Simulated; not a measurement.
# Nudged elastic band run: Cl$_{2}$GaH$_{3}$O

Input:

```yaml
crystal:
  periodic: [false, false, false]
  atoms:
    - { symbol: Ga, position_ang: [-0.008764, -0.235883, 0.151586] }
    - { symbol: O, position_ang: [0.010415, -0.608406, 1.903319] }
    - { symbol: H, position_ang: [-0.896568, -0.595391, 2.26485] }
    - { symbol: Cl, position_ang: [1.833742, -0.331653, -0.929166] }
    - { symbol: Cl, position_ang: [-1.852459, 0.154001, -0.888311] }
    - { symbol: H, position_ang: [0.357378, 2.390541, 0.664981] }
    - { symbol: H, position_ang: [0.354054, 2.012391, 1.337641] }
basis:
  gaussian: { orbitals: def2-SVP }
hamiltonian:
  xc: pbe
  dispersion: d4
neb:
  order_check: false
  images: 7
  f_tol: 0.05
  max_iterations: 60
  final_atoms:
    - { symbol: Ga, position_ang: [0.21922893, 0.68500291, -0.18224923] }
    - { symbol: O, position_ang: [0.06443669, 0.08874907, 1.87055734] }
    - { symbol: H, position_ang: [-0.83580251, -0.31014913, 1.79897273] }
    - { symbol: Cl, position_ang: [1.7845395, -0.62418571, -0.91593146] }
    - { symbol: Cl, position_ang: [-1.81840832, -0.12899018, -0.47244055] }
    - { symbol: H, position_ang: [0.41347557, 2.2340796, -0.08218587] }
    - { symbol: H, position_ang: [-0.02967185, 0.84109345, 2.48817704] }
  initial_path:
    images:
      - { positions_ang: [[-0.008764, -0.235883, 0.151586], [0.010415, -0.608406, 1.903319], [-0.896568, -0.595391, 2.26485], [1.833742, -0.331653, -0.929166], [-1.852459, 0.154001, -0.888311], [0.357378, 2.390541, 0.664981], [0.354054, 2.012391, 1.337641]] }
      - { positions_ang: [[-0.00850035, -0.17324187, 0.11140307], [0.00759328, -0.46505601, 1.96005586], [-0.90072442, -0.52436507, 2.31462706], [1.85738316, -0.24541551, -0.98079277], [-1.87706488, 0.13251963, -0.946734], [0.37240424, 2.22388577, 0.65349932], [0.34670696, 1.83727305, 1.39284146]] }
      - { positions_ang: [[-0.0082367, -0.11060073, 0.07122015], [0.00477157, -0.32170602, 2.01679273], [-0.90488084, -0.45333914, 2.36440413], [1.88102433, -0.15917801, -1.03241954], [-1.90167075, 0.11103825, -1.00515701], [0.38743048, 2.05723054, 0.64201763], [0.33935992, 1.66215511, 1.44804191]] }
      - { positions_ang: [[-0.00797305, -0.0479596, 0.03103722], [0.00194985, -0.17835603, 2.07352959], [-0.90903726, -0.3823132, 2.41418119], [1.90466549, -0.07294052, -1.08404631], [-1.92627663, 0.08955688, -1.06358001], [0.40245672, 1.89057531, 0.63053595], [0.33201288, 1.48703716, 1.50324237]] }
      - { positions_ang: [[-0.0077094, 0.01468153, -0.0091457], [-0.00087186, -0.03500604, 2.13026646], [-0.91319368, -0.31128727, 2.46395825], [1.92830666, 0.01329698, -1.13567308], [-1.95088251, 0.06807551, -1.12200302], [0.41748296, 1.72392008, 0.61905426], [0.32466583, 1.31191921, 1.55844283]] }
      - { positions_ang: [[0.04902518, 0.18226188, -0.05242159], [0.01545527, -0.00406727, 2.06533918], [-0.89384589, -0.31100274, 2.29771187], [1.89236487, -0.14607369, -1.08073768], [-1.91776396, 0.01880909, -0.9596124], [0.41648111, 1.85145996, 0.44374423], [0.23608141, 1.19421277, 1.79087638]] }
      - { positions_ang: [[0.10575976, 0.34984222, -0.09569747], [0.03178241, 0.02687151, 2.0004119], [-0.8744981, -0.3107182, 2.13146549], [1.85642308, -0.30544437, -1.02580227], [-1.88464541, -0.03045734, -0.79722178], [0.41547926, 1.97899984, 0.26843419], [0.14749699, 1.07650633, 2.02330994]] }
      - { positions_ang: [[0.16249434, 0.51742256, -0.13897335], [0.04810955, 0.05781029, 1.93548462], [-0.85515031, -0.31043367, 1.96521911], [1.82048129, -0.46481504, -0.97086687], [-1.85152687, -0.07972376, -0.63483116], [0.41447742, 2.10653972, 0.09312416], [0.05891257, 0.95879989, 2.25574349]] }
      - { positions_ang: [[0.21922893, 0.68500291, -0.18224923], [0.06443669, 0.08874907, 1.87055734], [-0.83580251, -0.31014913, 1.79897273], [1.7845395, -0.62418571, -0.91593146], [-1.81840832, -0.12899018, -0.47244055], [0.41347557, 2.2340796, -0.08218587], [-0.02967185, 0.84109345, 2.48817704]] }
```

Command:

```bash
$ dft run input.yaml --threads 2 --pin off --max-ram 3072MiB --backend cpu --events-out ev --progress --plain --runs-dir out
```

Output, in part (warnings, iteration lines, the closing report on the highest movable image, with atoms numbered from 0):

```
NEB end point (image 0): max|allowed force component| = 1.930e-2 eV/Å (the criterion of neb.relax_end_points is 1.000e-2)
NEB end point (image 8): max|allowed force component| = 2.680e-2 eV/Å (the criterion of neb.relax_end_points is 1.000e-2)
NEB iter   1: max|band force component| = 2.222e0 eV/Å  barrier→ = 1.4463 eV  barrier← = 1.9937 eV  Δτ_max = 0.2000 Å  (243 SCF iters)
NEB iter   2: max|band force component| = 1.551e0 eV/Å  barrier→ = 0.8040 eV  barrier← = 1.3514 eV  Δτ_max = 0.1899 Å  (217 SCF iters)
NEB iter   3: max|band force component| = 1.315e0 eV/Å  barrier→ = 0.8044 eV  barrier← = 1.3518 eV  Δτ_max = 0.1181 Å  (209 SCF iters)
NEB iter   4: max|band force component| = 1.198e0 eV/Å  barrier→ = 0.6372 eV  barrier← = 1.1846 eV  Δτ_max = 0.1117 Å  (194 SCF iters)
NEB iter   5: max|band force component| = 6.582e-1 eV/Å  barrier→ = 0.6124 eV  barrier← = 1.1599 eV  CI = image 3  Δτ_max = 0.1385 Å  (192 SCF iters)
NEB iter   6: max|band force component| = 3.707e0 eV/Å  barrier→ = 0.7172 eV  barrier← = 1.2647 eV  CI = image 3  Δτ_max = 0.0708 Å  (201 SCF iters)
NEB iter   7: max|band force component| = 7.212e-1 eV/Å  barrier→ = 0.6888 eV  barrier← = 1.2362 eV  CI = image 3  Δτ_max = 0.0511 Å  (188 SCF iters)
NEB iter   8: max|band force component| = 2.548e-1 eV/Å  barrier→ = 0.6887 eV  barrier← = 1.2361 eV  CI = image 3  Δτ_max = 0.0248 Å  (192 SCF iters)
NEB iter   9: max|band force component| = 1.142e-1 eV/Å  barrier→ = 0.6883 eV  barrier← = 1.2358 eV  CI = image 3  Δτ_max = 0.0045 Å  (184 SCF iters)
NEB iter  10: max|band force component| = 3.594e-2 eV/Å  barrier→ = 0.6883 eV  barrier← = 1.2357 eV  CI = image 3  Δτ_max = 0.0000 Å  (352 SCF iters)
Total energy: -79485.02396059 eV, -2921.0207536673 hartree
Atom 0 at     0.082244     0.248152    -0.014049 Å, force    -0.002116    -0.004049     0.013930 eV/Å
Atom 1 at     0.076179    -0.042030     1.900843 Å, force    -0.012917     0.004214    -0.018807 eV/Å
Atom 2 at    -0.787158    -0.325664     2.266364 Å, force     0.007122    -0.004764     0.006836 eV/Å
Atom 3 at     1.874226    -0.338950    -1.038292 Å, force     0.000530     0.000160    -0.000061 eV/Å
Atom 4 at    -1.862866     0.081323    -0.928121 Å, force     0.002482    -0.000090    -0.000181 eV/Å
Atom 5 at     0.271472     1.896774     0.779140 Å, force     0.001911     0.002132     0.004257 eV/Å
Atom 6 at     0.143701     1.265995     1.539016 Å, force     0.002988     0.002397    -0.005975 eV/Å
Dipole moment:    -0.245949     0.099351     0.416768 e Å
```

The run converged. A vibrational analysis at the climbing image gives one clearly imaginary mode, 1029i cm⁻¹: a first-order saddle point. The orbitals stay closed-shell, which can raise the energy where a bond breaks towards radicals; this wasn't checked here.

Final band (atoms are numbered from 1 in the order of the input):

```tsv
image	path coordinate (Å)	energy (kJ/mol)	H6–H7 (Å)	Ga1–H6 (Å)	O2–H7 (Å)
0	0.00	0.0	0.77	2.70	2.70
1	0.44	3.8	0.78	2.47	2.27
2	0.88	28.8	0.81	2.13	1.81
3	1.31	66.4	1.00	1.84	1.36
4	1.68	18.2	1.37	1.68	1.06
5	2.05	-23.5	1.80	1.59	0.99
6	2.42	-40.6	2.24	1.57	0.98
7	2.79	-49.6	2.63	1.57	0.98
8	3.16	-52.8	2.96	1.56	0.98
```

Time of the run: 120 s on 2 threads of Arm Neoverse V1, with other jobs on the host, peak memory 0.16 GiB.
